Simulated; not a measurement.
`[NH2][AlH][CH2][SiH3]` + `C[SiH2]F` → `F[SiH2]CC[SiH3]` + `[NH2][AlH2]`  (formal exchange of groups at a C–Al bond)

Program: an electronic-structure code. Geometries: PBE0-D4/def2-TZVP. ΔE: electronic, gas phase. CBS: MP2 limit from def2 TZ/QZ plus the TZ coupled-cluster correction, frozen cores. This one scheme is used for every species. One conformer a species, not always the lowest.

```json
{"species": "`[NH2][AlH][CH2][SiH3]`", "CCSD(T)/CBS(def2) energy (Eh)": "-628.70725"}
{"species": "`C[SiH2]F`", "CCSD(T)/CBS(def2) energy (Eh)": "-430.00374"}
{"species": "`F[SiH2]CC[SiH3]`", "CCSD(T)/CBS(def2) energy (Eh)": "-759.53495"}
{"species": "`[NH2][AlH2]`", "CCSD(T)/CBS(def2) energy (Eh)": "-299.14566"}
```

Work out ΔE.

ΔE = (-759.53495) + (-299.14566) − (-628.70725) − (-430.00374) = 0.03038 Eh = +19.1 kcal/mol.

Largest T1 diagnostic among the species: 0.011.

The D4 term adds −1.2 kcal/mol with B3LYP and −0.6 kcal/mol with PBE0; it sums over pairs of atoms, weighted by their polarisabilities, and B3LYP, whose exchange is more repulsive, gets the larger term. At CCSD(T), def2-SVP lies −3.7 kcal/mol from the extrapolated value and def2-TZVPP −0.3 kcal/mol. Leaving LDA and LC-ωPBE aside and taking each functional with its dispersion term where it has one, the values, not all of them listed here, spread over 2.9 kcal/mol, from revPBE-D4 to r2SCAN-D4. LDA lies −1.3 kcal/mol from PBE without D4.

B3LYP here is the variant with VWN-RPA as its local correlation; programs differ in this.

Wall times of runs on species here (6 to 14 atoms): revPBE-D4/def2-TZVPP single point (4 runs), 1 to 2 s each; LC-wPBE/def2-TZVPP single point (3 runs), 1.4 to 3.5 s each; r2SCAN-D4/def2-TZVPP single point (4 runs), 2 to 4.2 s each; PBE0-D4/def2-TZVP vibrational analysis (4 runs), 46 s to 2.4 min each. They ran on 2 to 4 threads of various AMD EPYC processors (where recorded). Some hosts were shared, and the program was a development build.
